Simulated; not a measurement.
Harmonic frequencies (cm⁻¹) at PBE0-D4/def2-TZVP from the program: 120, 138, 171, 172, 196, 210, 361, 396, 487, 514, 530, 567, 618, 685, 699, 1540, 1544, 3566, 3570, 3666, 3666.

Each molecule was computed in one conformer, which needn't be the lowest.

Task: Which molecule is it?
A. `[CH3][Ta]([NH2])(=[S])[Cl]`
B. `[NH2][Ta]([NH2])(=[S])[Cl]`
C. `[CH3][Ta]([OH])([F])=[S]`
D. `[NH2][Ta]([NH2])(=[O])[OH]`

Result: B.

Wall-clock times of runs on species here: PBE0-D4/def2-TZVP vibrational analysis (4 runs), 83 s to 16 min each. They ran on 2 to 4 threads of AMD EPYC 7R13 or Arm Neoverse N1 (where recorded), plus one NVIDIA H100 GPU for one of the runs. Some shared hosts and GPUs; development build.
